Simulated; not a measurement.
Consider the redistribution: `C=C[SiH2]N[SiH3]` + `C[O][Mg][SH]` → `[SiH3][O][Mg][SH]` + `C=C[SiH2]NC`.

Calculated with an electronic-structure code (gas phase, PBE0-D4/def2-TZVP geometries, no zero-point term in ΔE). CCSD(T)/CBS is the MP2 limit (def2-TZVPP, def2-QZVPP) plus CCSD(T) − MP2 in def2-TZVPP, frozen cores. DFT in def2-TZVPP. B3LYP here is the variant with VWN-RPA as its local correlation; programs differ in this. HSE06 is defined as in plane-wave codes. For Mg outer-core shells are correlated without core-valence functions, which leaves a few kJ/mol of doubt a bond. One conformer a species, not always the lowest.

| level | ΔE (kJ/mol) | difference from CCSD(T)/CBS |
| --- | --- | --- |
| LDA (SPW92) | -75.0 | 6.9 |
| PBE-D4 | -74.4 | 7.5 |
| revPBE-D4 | -75.4 | 6.5 |
| BLYP-D4 | -75.7 | 6.2 |
| r2SCAN-D4 | -79.6 | 2.3 |
| B97M-V | -82.5 | -0.6 |
| PBE0-D4 | -76.8 | 5.1 |
| B3LYP-D4 | -77.6 | 4.3 |
| r2SCANh-D4 | -79.9 | 2.0 |
| r2SCAN0-D4 | -80.4 | 1.5 |
| HSE06-D4 | -76.6 | 5.3 |
| BHLYP-D4 | -79.7 | 2.2 |
| CAM-B3LYP-D4 | -78.6 | 3.3 |
| ωB97X-V | -78.4 | 3.5 |
| ωB97M-V | -78.5 | 3.4 |
| B2PLYP | -80.2 | 1.7 |
| PBE-QIDH | -80.7 | 1.2 |
| PBE | -74.6 | 7.3 |
| revPBE | -74.2 | 7.7 |
| BLYP | -75.9 | 6.0 |
| r2SCAN | -79.7 | 2.2 |
| PBE0 | -77.1 | 4.8 |
| B3LYP | -78.0 | 3.9 |
| r2SCANh | -80.0 | 1.9 |
| HSE06 | -76.9 | 5.0 |
| BHLYP | -80.7 | 1.2 |
| CAM-B3LYP | -79.0 | 2.9 |
| LC-ωPBE | -77.7 | 4.2 |
| HF/def2-SVP | -74.4 | 7.5 |
| CCSD/def2-SVP | -76.2 | 5.7 |
| HF/def2-TZVPP | -82.4 | -0.5 |
| MP2/def2-TZVPP | -83.3 | -1.4 |
| SCS-MP2/def2-TZVPP | -82.8 | -0.9 |
| CCSD/def2-TZVPP | -81.9 | 0.0 |
| CCSD(T)/def2-TZVPP | -81.6 | 0.3 |
| HF/def2-QZVPP | -82.8 | -0.9 |
| MP2/def2-QZVPP | -83.6 | -1.7 |
| SCS-MP2/def2-QZVPP | -83.1 | -1.2 |
| HF/CBS(def2) | -82.8 | -0.9 |
| CCSD/CBS(def2) | -82.3 | -0.4 |
| CCSD(T)/CBS | -81.9 | 0 |

Largest T1 diagnostic among the species: 0.011.

From BLYP to BHLYP (50 % exact exchange), in def2-TZVPP and without D4, ΔE moves by −4.8 kJ/mol. Leaving LDA and LC-ωPBE aside and taking each functional with its dispersion term where it has one, the values spread over 8.1 kJ/mol, from B97M-V to PBE-D4.

CCSD(T)/CBS has its own doubt, a few kJ/mol and more with outer-core shells, so smaller differences from it don't rank the levels.

Wall-clock times of runs on species here (8 to 14 atoms): revPBE-D4/def2-TZVPP single point (4 runs), 1.1 to 2.6 s each; PBE0-D4/def2-TZVPP single point (4 runs), 1.5 to 3.8 s each; CCSD(T)/def2-SVP single point (4 runs), 2.1 to 6.5 s each; B3LYP-D4/def2-TZVPP single point (4 runs), 2.3 to 5.5 s each; wB97M-V/def2-TZVPP single point (4 runs), 5.5 to 15 s each; CCSD(T)/def2-TZVPP single point (4 runs), 23 s to 11 min each. They ran on 2 to 4 threads of Arm Neoverse V2 or Intel Xeon 6975P-C (where recorded). Some hosts were shared, so the times are rough. The program was a development build.
